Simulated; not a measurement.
Reactions of CH6AlBN2, SMILES `C=N[BH][AlH][NH2]`.

Isolated molecules relaxed with PBE0-D4/def2-TZVP; ΔE leaves out vibrations. CCSD(T)/CBS is the MP2 limit (def2-TZVPP, def2-QZVPP) plus CCSD(T) − MP2 in def2-TZVPP, frozen cores. This one scheme is used for every species, atoms too. Functionals use def2-TZVPP. B3LYP here is the variant with VWN-RPA as its local correlation; programs differ in this. Open shells (•) are unrestricted, without spin–orbit coupling. Spin–orbit coupling would lower the free atoms: a little for Al, B, C. def2 core potentials past Kr. Bonds to Ge, I, Se are less sure, by a few kJ/mol each and by 10 to 20 or more in all where they break to atoms, as the def2 sets lack core-valence functions. Scalar relativity is left out up to krypton. One conformer a species, not always the lowest. Close contacts that the SMILES don't draw, and that count in the energies: H···B 1.32 Å in `CB[BH][AlH][NH2]`; S···B 2.24 Å in `CBC(C)=S`.

```json
{"reaction": "`C=N[BH][AlH][NH2]` + `C[SiH3]` → `C=NBC[SiH3]` + `[NH2][AlH2]`", "B3LYP-D4 (eV)": "-0.17", "PBE0-D4 (eV)": "-0.14", "CCSD(T)/CBS(def2) (eV)": "-0.21"}
{"reaction": "`C=N[BH][AlH][NH2]` + `C#[C][GeH2][F]` → `[NH2][AlH][GeH2][F]` + `C#CBN=C`", "B3LYP-D4 (eV)": "-0.74", "PBE0-D4 (eV)": "-0.71", "CCSD(T)/CBS(def2) (eV)": "-0.66"}
{"reaction": "`C=N[BH][AlH][NH2]` + `BC` → `CB[BH][AlH][NH2]` + `C=N`", "B3LYP-D4 (eV)": "0.99", "PBE0-D4 (eV)": "0.68", "CCSD(T)/CBS(def2) (eV)": "0.67"}
{"reaction": "`C=N[BH][AlH][NH2]` + `CC[SiH3]` → `C[CH]([SiH3])[AlH][NH2]` + `BN=C`", "B3LYP-D4 (eV)": "-0.13", "PBE0-D4 (eV)": "-0.10", "CCSD(T)/CBS(def2) (eV)": "-0.17"}
{"reaction": "`C=N[BH][AlH][NH2]` + HI → `C=NBI` + `[NH2][AlH2]`", "B3LYP-D4 (eV)": "-0.75", "PBE0-D4 (eV)": "-0.72", "CCSD(T)/CBS(def2) (eV)": "-0.82"}
{"reaction": "`C=N[BH][AlH][NH2]` → Al• + B• + C• + 6 H• + 2 N•", "B3LYP-D4 (eV)": "41.30", "PBE0-D4 (eV)": "41.05", "CCSD(T)/CBS(def2) (eV)": "40.76"}
{"reaction": "`C=N[BH][AlH][NH2]` + H₂ → `[NH2][AlH2]` + `BN=C`", "B3LYP-D4 (eV)": "-0.34", "PBE0-D4 (eV)": "-0.28", "CCSD(T)/CBS(def2) (eV)": "-0.34"}
{"reaction": "`C=N[BH][AlH][NH2]` + H₂Se → `C=NB[SeH]` + `[NH2][AlH2]`", "B3LYP-D4 (eV)": "-0.69", "PBE0-D4 (eV)": "-0.67", "CCSD(T)/CBS(def2) (eV)": "-0.74"}
{"reaction": "`C=N[BH][AlH][NH2]` + H₂O → `[NH2][AlH][OH]` + `BN=C`", "B3LYP-D4 (eV)": "-1.56", "PBE0-D4 (eV)": "-1.41", "CCSD(T)/CBS(def2) (eV)": "-1.54"}
{"reaction": "`C=N[BH][AlH][NH2]` + `CBC(C)=S` → `CB[BH][AlH][NH2]` + `C=NC(C)=S`", "B3LYP-D4 (eV)": "1.32", "PBE0-D4 (eV)": "1.10", "CCSD(T)/CBS(def2) (eV)": "1.08"}
```

Largest T1 diagnostic: 0.018, for Al•.

Wall times of runs on species here (2 to 15 atoms): PBE0-D4/def2-TZVPP single point (22 runs), 0.05 to 5.5 s each on 2 to 4 threads; B3LYP-D4/def2-TZVPP single point (22 runs), 0.1 to 7.5 s each on 2 to 4 threads; CCSD(T)/def2-QZVPP single point (8 runs), 0.15 to 77 s each on 2 threads, plus one NVIDIA H100 GPU for 2 of the runs; MP2/def2-QZVPP single point (13 runs), 7.5 to 42 s each on 2 to 4 threads; CCSD(T)/def2-TZVPP single point (22 runs), 0.1 s to 15 min each on 2 to 4 threads; PBE0-D4/def2-TZVP vibrational analysis (20 runs), 0.15 s to 3.9 min each on 2 to 4 threads. They ran on various AMD EPYC, Arm Neoverse and Intel Xeon processors (where recorded). Some hosts and some GPUs were shared with other jobs. The program was a development build.
